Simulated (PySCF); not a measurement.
Family: boranes of cluster implantation. All species are isolated molecules in the gas phase. Each species was relaxed from one start; no search for lower structures was made at this level.

Level of theory: B3LYP-D3(BJ)/def2-SVP (PySCF 2.14.0). B3LYP has the VWN-RPA correlation part, as in Gaussian. Delta-SCF ions had no search for a lower state. Excitations are Tamm–Dancoff values on a coarser integration grid. The basis has no diffuse functions, so Rydberg states are missing or too high.

```
species                 T1 excitation (TDA) (eV)  S1 oscillator strength  vertical ionisation energy (Delta-SCF) (eV)  dipole moment (D)  HOMO–LUMO gap (eV)
----------------------  ------------------------  ----------------------  -------------------------------------------  -----------------  ------------------
diborane(6), B2H6                           6.02                       ?                                            ?               0.00                7.86
decaborane(14), B10H14                      3.97                   0.071                                        10.16               3.19                5.45
ortho-carborane                             6.92                   0.000                                        10.60                  ?                8.28
```

Q: What belongs in the gaps?

A: 
- diborane(6), B2H6, S1 oscillator strength: 0.000
- diborane(6), B2H6, vertical ionisation energy (Delta-SCF) (eV): 11.70
- ortho-carborane, dipole moment (D): 4.31
